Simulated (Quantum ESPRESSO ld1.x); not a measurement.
The numbers below are computed, except where a source is named.
These are the eigenvalues of the occupied orbitals of an atom or ion with whole-number occupations (Ry). Code: ld1.x of Quantum ESPRESSO 7.5. Model: scalar-relativistic Kohn-Sham, LDA (Slater exchange, VWN5 correlation), spin-unpolarised, spherical densities, point nucleus.

orbital  eigenvalue
1s         -7870.60
2s         -1455.50
2p         -1222.64
3s         -365.164
3p         -299.991
3d         -240.615
4s         -92.8998
4p         -71.5883
4d         -49.2002
4f         -25.0966
5s         -22.2640
5p         -15.8036
5d         -8.80481
6s         -5.75799
6p         -4.11577
7s         -2.24449

Which element is it, and in what charge state? The configuration may be excited.

Answer. Z = 89, actinium, charge +4: Ac4+ in [Hg] 6p4 7s1. The list shows which subshells hold electrons but not how many an open one holds; the 1s level, -3935.3 hartree, gives Z - s = 88.7 by -(Z - s)^2/2, which with screening and relativity narrows Z to a few neighbours, and the depths of the outer levels then fix element, charge and occupations together.

Run time: the calculation behind this took 0.81 s (wall time) on one thread of Intel Xeon at 2.6 GHz. The host was shared with other jobs.
